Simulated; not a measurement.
CH5O2Si can be A, `[CH2][SiH](O)O`•, or B, `C[SiH]([O])O`•.

Calculated with an electronic-structure code (gas phase, PBE0-D4/def2-TZVP geometries, no zero-point term in ΔE). CCSD(T)/CBS is the MP2 limit (def2-TZVPP, def2-QZVPP) plus CCSD(T) − MP2 in def2-TZVPP, frozen cores. DFT in def2-TZVPP. B3LYP here is the variant with VWN-RPA as its local correlation; programs differ in this. Open shells (•) are unrestricted, without spin–orbit coupling. One conformer a species, not always the lowest.

Task: Which isomer does CCSD(T)/CBS put lower? Give the gap. (Best estimate.)

Result: Computed: A, by 18.6 kcal/mol.

Task: Give E(B) − E(A) in kcal/mol with B2PLYP, HF/def2-TZVPP, B3LYP-D4, BLYP-D4, MP2/def2-TZVPP, r2SCAN-D4, PBE-D4. (Best estimate.)

Result: the program gave: B2PLYP 16.6, HF/def2-TZVPP 9.7, B3LYP-D4 14.1, BLYP-D4 12.0, MP2/def2-TZVPP 22.5, r2SCAN-D4 15.2, PBE-D4 12.7. None reverses the order clearly.

Task: Does the order hold for the free energy at 298.15 K (harmonic terms from PBE0-D4)? (An estimate is asked.)

Result: The calculation gave: Yes: G(B) − G(A) = +19.1 kcal/mol, for one conformer each.

Largest T1 diagnostic: 0.018.

From BLYP to BHLYP (50 % exact exchange), in def2-TZVPP and without D4, E(B) − E(A) moves by +1.9 kcal/mol. Leaving LDA and LC-ωPBE aside and taking each functional with its dispersion term where it has one, the values, not all of them listed here, spread over 5.4 kcal/mol, from BLYP-D4 to PBE-QIDH. LDA lies +1.8 kcal/mol from PBE without D4.

Wall-clock times of runs on species here (9 atoms): BLYP-D4/def2-TZVPP single point (2 runs), 2.2 to 4.1 s each; PBE0-D4/def2-TZVPP single point (2 runs), 3.3 to 7.5 s each; MP2/def2-QZVPP single point (2 runs), 15 to 43 s each; CCSD(T)/def2-TZVPP single point (2 runs), 2.6 to 3.1 min each. They ran on 4 threads of AMD EPYC 7B13 or AMD EPYC 7R43. The hosts were shared, and the program was a development build.
